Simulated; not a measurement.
The numbers below are computed, except where a source is named.
A nucleus of charge 93.6 with 93 electrons, configuration [Rn] 5f4 6d1 7s2.

Code: a radial shooting solver on a logarithmic mesh with Libxc functionals. Model: Dirac Kohn-Sham, PBEsol, spin-unpolarised, spherical densities, finite nucleus; open shells fill j = l - 1/2 first; Fermi nuclear charge, rms radius 5.7436 fm.

Energy parts (hartree):
| part | energy |
|---|---|
| total | -29337.1573 |
| kinetic | 36208.8710 |
| electron-nucleus | -75951.3837 |
| Hartree | 10891.8808 |
| exchange-correlation | -486.5254 |

Orbitals (lengths in bohr, moments of r in powers of bohr; r(90%) holds 90 % of the orbital's charge):
\begin{tabular}{lrrrr}
orbital & occ. & eigenvalue (hartree) & <1/r> & r(90%) \\ \hline
1s1/2 & 2 & -4431.366 & 126.3 & 0.0247 \\
2s1/2 & 2 & -833.3860 & 32.06 & 0.0873 \\
2p1/2 & 2 & -805.0782 & 32.05 & 0.0754 \\
2p3/2 & 4 & -651.8883 & 23.25 & 0.0893 \\
3s1/2 & 2 & -211.7932 & 11.65 & 0.212 \\
3p1/2 & 2 & -198.6911 & 11.56 & 0.204 \\
3p3/2 & 4 & -163.2390 & 9.234 & 0.230 \\
3d3/2 & 4 & -142.2442 & 9.138 & 0.205 \\
3d5/2 & 6 & -135.1158 & 8.676 & 0.213 \\
4s1/2 & 2 & -54.73074 & 4.996 & 0.446 \\
4p1/2 & 2 & -48.75537 & 4.890 & 0.448 \\
4p3/2 & 4 & -39.42767 & 4.088 & 0.500 \\
4d3/2 & 4 & -29.85032 & 3.911 & 0.507 \\
4d5/2 & 6 & -28.14319 & 3.748 & 0.522 \\
4f5/2 & 6 & -15.54276 & 3.489 & 0.527 \\
4f7/2 & 8 & -15.09111 & 3.428 & 0.535 \\
5s1/2 & 2 & -12.49027 & 2.231 & 0.911 \\
5p1/2 & 2 & -10.12995 & 2.121 & 0.953 \\
5p3/2 & 4 & -7.86784 & 1.822 & 1.06 \\
5d3/2 & 4 & -4.39069 & 1.602 & 1.21 \\
5d5/2 & 6 & -4.05279 & 1.540 & 1.25 \\
5f5/2 & 4 & -0.41577 & 1.022 & 2.09 \\
5f7/2 & 0 & -0.37551 & 0.9947 & 2.16 \\
6s1/2 & 2 & -2.08491 & 0.9473 & 2.00 \\
6p1/2 & 2 & -1.38650 & 0.8423 & 2.26 \\
6p3/2 & 4 & -1.00588 & 0.7158 & 2.61 \\
6d3/2 & 1 & -0.25439 & 0.4662 & 4.24 \\
6d5/2 & 0 & -0.22932 & 0.4403 & 4.48 \\
7s1/2 & 2 & -0.29383 & 0.3440 & 5.27 \\
\end{tabular}

The highest occupied level is 6d3/2 at -6.922 eV. The configuration is held as typed, so some empty levels lie below it. Summed over all electrons, <r^2> = 89.26 bohr^2, which gives a Langevin (diamagnetic) susceptibility term of -70.7 x 10^-6 cm^3/mol. The density falls to 0.001 e/bohr^3 at r = 5.04 bohr.

Time and hardware: the calculation behind this took 0.32 s of wall time on one thread (processor not recorded).
